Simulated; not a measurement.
A set of 12 reactions (group exchange), with CCSD(T)/CBS values in kJ/mol:

```json
{"reaction": "`B/C=C/CCl` + `CC[SeH]` → `BC(C)[SeH]` + `C=CCCl`", "ΔE": "27.0"}
{"reaction": "`[GaH2][Te][GeH3]` + `C=C` → `C=C[Te][GeH3]` + `[GaH3]`", "ΔE": "165.8"}
{"reaction": "`S[SiH2][CH2][GeH3]` + `C#CF` → `C#[C][GeH3]` + `FC[SiH2]S`", "ΔE": "-49.4"}
{"reaction": "`[SiH3][SiH2][CH2][InH2]` + `C=O` → `O=C[SiH2][CH2][InH2]` + SiH₄", "ΔE": "21.4"}
{"reaction": "`C[Se][SnH]([Cl])[Cl]` + `[F][GaH][F]` → `C[Se][Ga]([F])[F]` + `[Cl][SnH2][Cl]`", "ΔE": "-4.0"}
{"reaction": "`F[SiH2]C[SiH2]F` + `NCOC=O` → `O=CO[SiH2]F` + `NCC[SiH2]F`", "ΔE": "-87.3"}
{"reaction": "`BCS[SiH2]C` + CH₄ → `CCS[SiH2]C` + BH₃", "ΔE": "52.7"}
{"reaction": "`CC(=O)C(C)C(C)=O` + `[NH2][GeH]([OH])[F]` → `[CH3][Ge]([NH2])([OH])[F]` + `CC(=O)CC(C)=O`", "ΔE": "-41.0"}
{"reaction": "`[SiH3][CH2][AlH][GaH2]` + `CC=O` → `C[C](=O)[AlH][GaH2]` + `C[SiH3]`", "ΔE": "5.3"}
{"reaction": "`O=C[SiH]([SiH3])S` + `OC(O)Br` → `OC([SiH3])Br` + `O=C[SiH](O)S`", "ΔE": "-138.0"}
{"reaction": "`C=C/C=[N]\\[InH2]` + `CC[SiH3]` → `[SiH3]C[CH2][InH2]` + `C=CC=N`", "ΔE": "40.8"}
{"reaction": "`[NH2][GaH][NH][SnH3]` + `CC` → `[NH2][GaH2]` + `CC[NH][SnH3]`", "ΔE": "132.4"}
```

Gas-phase electronic energies from the program, PBE0-D4/def2-TZVP geometries. CCSD(T)/CBS is the MP2 limit (def2-TZVPP, def2-QZVPP) plus CCSD(T) − MP2 in def2-TZVPP, frozen cores. This one scheme is used for every species. Double bonds are as drawn, so ΔE can hold a change between cis and trans. DFT in def2-TZVPP. B3LYP here is the variant with VWN-RPA as its local correlation; programs differ in this. Elements past krypton have def2 core potentials. For Br, Ga, Ge, In, Se, Sn, Te outer-core shells are correlated without core-valence functions, which leaves a few kJ/mol of doubt a bond. Scalar relativity is left out up to krypton. Each species was taken in one conformer, which may not be the lowest. Close contacts that the SMILES don't draw, and that count in the energies: Ga···O 2.19 Å in `C[C](=O)[AlH][GaH2]`.

Task: Give the mean, mean absolute and largest difference (level minus CCSD(T)/CBS, kJ/mol) for: PBE-D4, r2SCAN-D4, PBE0-D4, B3LYP-D4, ωB97X-V, ωB97M-V, B2PLYP, PBE, PBE0, B3LYP, MP2/def2-QZVPP, SCS-MP2/def2-QZVPP, MP2/CBS(def2), CCSD/CBS(def2). (Best estimate.)

Result: Computed: 
| level | mean | mean absolute | largest |
| --- | --- | --- | --- |
| PBE-D4 | 5.4 | 9.5 | 31.5 |
| r2SCAN-D4 | 3.2 | 6.3 | 14.6 |
| PBE0-D4 | 4.5 | 7.3 | 24.2 |
| B3LYP-D4 | 1.1 | 5.0 | 12.5 |
| ωB97X-V | -0.4 | 5.1 | -11.2 |
| ωB97M-V | -1.2 | 4.1 | -10.9 |
| B2PLYP | -0.8 | 5.5 | 14.9 |
| PBE | 4.3 | 9.9 | 31.2 |
| PBE0 | 3.4 | 7.6 | 23.7 |
| B3LYP | -0.7 | 8.5 | 18.6 |
| MP2/def2-QZVPP | 0.2 | 3.1 | -9.0 |
| SCS-MP2/def2-QZVPP | -2.1 | 4.0 | -10.4 |
| MP2/CBS(def2) | 0.7 | 3.3 | -10.3 |
| CCSD/CBS(def2) | -0.9 | 1.4 | -3.3 |

The largest T1 diagnostic in the set is 0.017, for `C=C/C=[N]\[InH2]` (customary mark 0.02).

CCSD(T)/CBS is a level of theory with its own doubt, and the functionals carry their triple-zeta basis error, so these figures describe this set and don't rank the functionals.

Wall times of runs on species here (4 to 18 atoms): PBE-D4/def2-TZVPP single point (48 runs), 0.3 to 12 s each on 2 to 8 threads, plus one NVIDIA H100 GPU for 3 of the runs; r2SCAN-D4/def2-TZVPP single point (48 runs), 0.6 to 12 s each on 2 to 8 threads, plus one NVIDIA H100 GPU for 3 of the runs; wB97X-V/def2-TZVPP single point (48 runs), 0.75 to 19 s each on 2 to 8 threads, plus one NVIDIA H100 GPU for 3 of the runs; CCSD(T)/def2-QZVPP single point (10 runs), 4.6 s to 4.8 min each on 2 to 4 threads, plus one NVIDIA H100 GPU for 2 of the runs; PBE0-D4/def2-TZVP relaxation (48 runs), 0.85 s to 2.9 min each on 2 to 8 threads, plus one NVIDIA H100 GPU for 4 of the runs; PBE0-D4/def2-TZVP vibrational analysis (42 runs), 1.7 s to 4.6 min each on 2 to 8 threads, plus one NVIDIA H100 GPU for one of the runs. They ran on various AMD EPYC, Arm Neoverse and Intel Xeon processors (where recorded). Some hosts and some GPUs were shared, and the program was a development build.
